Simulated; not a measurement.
Species: the copper ion Cu4+. Configuration: [Ar] 3d6 4d1 (not the ground configuration).

Calculated with a radial shooting solver on a logarithmic mesh with Libxc functionals: non-relativistic Kohn-Sham, SOGGA, spin-polarised, spherical densities, point nucleus; open shells are filled with parallel spins first.

Energy parts (hartree):
| part | energy |
|---|---|
| total | -1632.39476 |
| kinetic | 1631.36971 |
| electron-nucleus | -3833.60536 |
| Hartree | 632.63078 |
| exchange-correlation | -62.78988 |

Orbitals (lengths in bohr, moments of r in powers of bohr):
orbital  occ.  eigenvalue (hartree)     <r^2>
1s up       1             -324.2930  0.003756
1s down     1             -324.2926  0.003756
2s up       1             -41.47893   0.06733
2s down     1             -41.35702   0.06708
2p up       3             -36.76021   0.05308
2p down     3             -36.66972   0.05283
3s up       1              -7.18521    0.5639
3s down     1              -6.97466    0.5691
3p up       3              -5.69849    0.6012
3p down     3              -5.48918    0.6095
3d up       5              -3.17317    0.7102
3d down     1              -2.96106    0.7400
4s up       0              -1.96715     3.863
4s down     0              -1.86236     3.861
4p up       0              -1.60315     4.764
4p down     0              -1.49740     4.733
4d up       1              -1.06960     7.580

The highest occupied level is 4d up at -29.105 eV. The configuration is held as typed, so some empty levels lie below it. The electron density at the nucleus is 1.662e+04 e/bohr^3. Spin moment in Bohr magnetons: 5. The density falls to 0.001 e/bohr^3 at r = 3.70 bohr. The spin density at the nucleus is -1.267 e/bohr^3 (1s -0.080, 2s -2.828, 3s 1.641), a Fermi contact field of -66.4 T. Summed over all electrons, <r^2> = 17.10 bohr^2, which gives a Langevin (diamagnetic) susceptibility term of -13.5 x 10^-6 cm^3/mol.

Time and hardware: the run behind this took 0.22 s on one thread of Arm Neoverse N1. The host was shared with other jobs, which can slow a run.
